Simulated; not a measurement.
Ba, 56 electrons, occupied as [Xe] 6s2 (the NIST ground configuration). All-electron calculation, scalar-relativistic Kohn-Sham, PBE, spin-polarised, spherical densities, finite nucleus; Fermi nuclear charge, rms radius 4.8378 fm. Program: a radial shooting solver on a logarithmic mesh with Libxc functionals.

Local quantities along the radius. ELF = 1/(1 + alpha^2) is the electron localisation function; alpha = (tau - tau_W)/tau_unif compares the Pauli kinetic energy density with that of the uniform gas (summed over spins); -r V(r) is the screened charge that the Kohn-Sham potential of spin up presents (atomic units). tau is taken from the large components.

r (bohr),ELF,alpha,-r V(r)
0.001226,0.999,0.02384,55.68
0.001661,0.999,0.02459,55.55
0.002269,0.999,0.02635,55.36
0.0031,0.999,0.02960,55.11
0.004236,0.999,0.03529,54.77
0.00574,0.998,0.04504,54.32
0.007842,0.996,0.06365,53.70
0.01071,0.990,0.1018,52.89
0.01464,0.965,0.1896,51.82
0.01984,0.860,0.4037,50.49
0.0271,0.544,0.9159,48.75
0.03702,0.323,1.449,46.58
0.05018,0.459,1.085,44.03
0.06855,0.716,0.6298,40.93
0.09365,0.699,0.6569,37.26
0.1279,0.380,1.276,33.08
0.1734,0.432,1.146,28.72
0.2369,0.741,0.5910,24.14
0.3236,0.606,0.8066,19.61
0.4421,0.198,2.012,15.26
0.5992,0.689,0.6718,11.60
0.8186,0.692,0.6675,8.192
1.118,0.290,1.564,5.526
1.528,0.557,0.8921,3.757
2.07,0.745,0.5851,2.512
2.829,0.243,1.765,1.575
3.864,0.226,1.852,1.075
5.237,0.940,0.2528,0.8644
7.155,0.999,0.02754,0.5523
9.775,1.000,0.002754,0.3790
13.35,1.000,0.0002001,0.1600

On this mesh the ELF has minima near r = 0.037, 0.15, 0.44, 1.1, 3.3 bohr, which separate the shells, and maxima near 0.0010 (1.00), 0.080 (0.75), 0.28 (0.75), 0.70 (0.77), 2.1 (0.74).

Time and hardware: the run behind this took 0.34 s (wall time) on one thread (processor not recorded).
